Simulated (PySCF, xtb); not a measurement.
Al(H)2(F)(OMe2) (C2H8AlFO), SMILES COC.[F][AlH2] (of its parts, which are bonded in the computed structure), neutral, multiplicity 1.

GFN2-xTB in xtb at its own geometry gives an orbital gap of 6.85 eV and a dipole moment of 6.02 D.

The structure is a stationary point at ωB97X-D3(BJ)/def2-SVP. The structure was generated by enumeration; whether it is a known compound was not checked.

Q: What does M06-2X/def2-TZVP run with PySCF give? (The exact figures need the calculation; the answer reports its results.)

A: gap 9.66 eV (levels -8.73 and 0.93 eV), dipole 5.56 D.
